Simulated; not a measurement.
Results of a calculation; reference values are marked as such.
All-electron atom: Tc4+ in [Kr] 4d3 (the NIST ground configuration). Level of theory: scalar-relativistic Kohn-Sham, OLYP, spin-polarised, spherical densities, finite nucleus; open shells are filled with parallel spins first (spin-orbit coupling, left out, can overturn this in heavy ions); Fermi nuclear charge, rms radius 4.4112 fm (a radial shooting solver on a logarithmic mesh with Libxc functionals).

Radial electron density D(r) = 4 pi r^2 rho(r):

| r (bohr) | D(r) (e/bohr) | spin D(r) |
|---|---|---|
| 0.00134 | 1.528 | -0.0000431 |
| 0.001523 | 1.919 | -0.0000541 |
| 0.001745 | 2.437 | -0.0000686 |
| 0.001983 | 3.044 | -0.0000857 |
| 0.002272 | 3.844 | -0.000108 |
| 0.002582 | 4.773 | -0.000134 |
| 0.002958 | 5.982 | -0.000168 |
| 0.003389 | 7.463 | -0.000209 |
| 0.003852 | 9.145 | -0.000256 |
| 0.004413 | 11.28 | -0.000315 |
| 0.005016 | 13.66 | -0.000381 |
| 0.005747 | 16.61 | -0.000463 |
| 0.006531 | 19.79 | -0.000550 |
| 0.007483 | 23.62 | -0.000655 |
| 0.008573 | 27.85 | -0.000771 |
| 0.009744 | 32.13 | -0.000889 |
| 0.01116 | 36.85 | -0.00102 |
| 0.01269 | 41.28 | -0.00115 |
| 0.01454 | 45.72 | -0.00128 |
| 0.01652 | 49.36 | -0.00140 |
| 0.01893 | 52.34 | -0.00152 |
| 0.02169 | 54.11 | -0.00163 |
| 0.02465 | 54.53 | -0.00174 |
| 0.02824 | 53.64 | -0.00186 |
| 0.03209 | 51.80 | -0.00196 |
| 0.03677 | 49.35 | -0.00199 |
| 0.04179 | 47.30 | -0.00178 |
| 0.04788 | 46.30 | -0.000923 |
| 0.05485 | 47.32 | 0.00137 |
| 0.06234 | 50.40 | 0.00608 |
| 0.07142 | 55.56 | 0.0159 |
| 0.08118 | 61.10 | 0.0324 |
| 0.093 | 65.93 | 0.0615 |
| 0.1057 | 67.82 | 0.104 |
| 0.1211 | 65.87 | 0.168 |
| 0.1387 | 60.08 | 0.252 |
| 0.1577 | 52.84 | 0.347 |
| 0.1807 | 46.07 | 0.454 |
| 0.2053 | 42.95 | 0.541 |
| 0.2352 | 44.03 | 0.595 |
| 0.2674 | 47.87 | 0.588 |
| 0.3063 | 51.69 | 0.504 |
| 0.3509 | 51.77 | 0.347 |
| 0.3989 | 46.90 | 0.170 |
| 0.457 | 37.48 | 0.0184 |
| 0.5194 | 27.39 | -0.0130 |
| 0.595 | 18.62 | 0.146 |
| 0.6763 | 13.89 | 0.505 |
| 0.7748 | 12.31 | 1.07 |
| 0.8877 | 12.45 | 1.69 |
| 1.009 | 12.38 | 2.20 |
| 1.156 | 11.09 | 2.49 |
| 1.314 | 8.832 | 2.46 |
| 1.505 | 6.037 | 2.13 |
| 1.711 | 3.718 | 1.62 |
| 1.96 | 1.955 | 1.04 |
| 2.245 | 0.9082 | 0.573 |
| 2.552 | 0.3959 | 0.288 |
| 2.924 | 0.1449 | 0.120 |
| 3.323 | 0.04872 | 0.0438 |
| 3.807 | 0.01250 | 0.0119 |
| 4.327 | 0.002740 | 0.00267 |
| 4.957 | 0.0004060 | 0.000402 |

D(r) has 4 maxima, at r = 0.0241, 0.107, 0.329, 0.939 bohr, and minima at 0.0483, 0.212, 0.800 bohr, inside which lie 2.03, 11.08, 29.27 electrons.

Run time: the run behind this took 0.22 s (wall time) on one thread (processor not recorded).
